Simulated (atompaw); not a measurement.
**Logarithmic derivatives: La, PAW (atompaw)**

atompaw 4.2.0.5 input, output lines left out:

```
La 57
GGA-PBESOL scalarrelativistic loggrid 2001 logderivrange -6 5 276
6 6 5 4 0 0
6 0 0
6 1 0
5 2 1
4 3 0
0 0 0
c
c
c
c
v
v
c
c
c
v
v
c
c
v
v
3
2.75 2.60 2.20 1.40
n
n
y
-0.1
n
y
1.3
n
custom polynom2 7 10 vanderbiltortho gaussian
4 0 troulliermartins
2.25
2.75
2.75
2.75
2.20
2.20
1.30
1.30
```

The phase is arctan(r·u′/u) with u = r·R(r), unwrapped; energies in Ry, scanned from -6 to 5 Ry. A pole is an energy at which the radial function vanishes at the test radius. The pseudo phase is shifted by a multiple of π to meet the all-electron one at the reference energy, and phase errors are pseudo minus all-electron; the curves can meet again beyond the range given. Levels narrower than the energy grid can be missing from the lists of poles.

Q: For each channel, where are the poles, and over which energies does the pseudopotential scatter like the atom?

A:

| channel | radius (bohr) | reference energy (Ry) | poles, all-electron | poles, pseudo | unbroken range about the reference energy with phases within 0.05 rad | phase error 1 Ry above the reference energy (rad) |
| --- | --- | --- | --- | --- | --- | --- |
| s | 2.77 | -0.98 | -3.60, 3.15 | -3.60, -0.33, 4.12 | below -0.7 | -2.184 |
| p | 2.77 | -0.72 | -2.16, 4.55 | -2.16, 1.97 | below 0.4 | -0.019 |
| d | 2.77 | -1.08 | 0.06 | 0.06 | below 2.8 | +0.000 |
| f | 2.77 | -1.25 | -1.16, 2.96 | -1.16, 2.96 | the whole range | +0.000 |

Phases in the f channel:

```
E (Ry)  all-electron  pseudo
 -6.00         1.417   1.417
 -5.76         1.414   1.414
 -5.52         1.410   1.410
 -5.28         1.406   1.406
 -5.04         1.402   1.402
 -4.80         1.397   1.397
 -4.56         1.392   1.392
 -4.32         1.387   1.387
 -4.08         1.381   1.381
 -3.84         1.374   1.374
 -3.60         1.366   1.366
 -3.36         1.357   1.357
 -3.12         1.347   1.347
 -2.88         1.336   1.336
 -2.64         1.321   1.322
 -2.40         1.304   1.304
 -2.16         1.280   1.280
 -1.92         1.246   1.246
 -1.68         1.181   1.181
 -1.44         0.947   0.947
 -1.20        -1.461  -1.461
 -0.96        -1.768  -1.768
 -0.72        -1.860  -1.860
 -0.48        -1.932  -1.932
 -0.24        -2.014  -2.014
  0.00        -2.127  -2.127
  0.24        -2.308  -2.308
  0.48        -2.629  -2.629
  0.72        -3.177  -3.176
  0.96        -3.766  -3.766
  1.20        -4.134  -4.134
  1.44        -4.337  -4.337
  1.68        -4.457  -4.457
  1.92        -4.537  -4.537
  2.16        -4.594  -4.594
  2.40        -4.637  -4.637
  2.64        -4.673  -4.673
  2.88        -4.703  -4.703
  3.12        -4.730  -4.730
  3.36        -4.755  -4.755
  3.60        -4.779  -4.779
  3.84        -4.805  -4.804
  4.08        -4.832  -4.831
  4.32        -4.862  -4.862
  4.56        -4.899  -4.898
  4.80        -4.944  -4.944
```

Cost: the atompaw run behind this needed 11 s of wall time on one thread (processor not recorded). Command: `atompaw < La.input > La.log`.
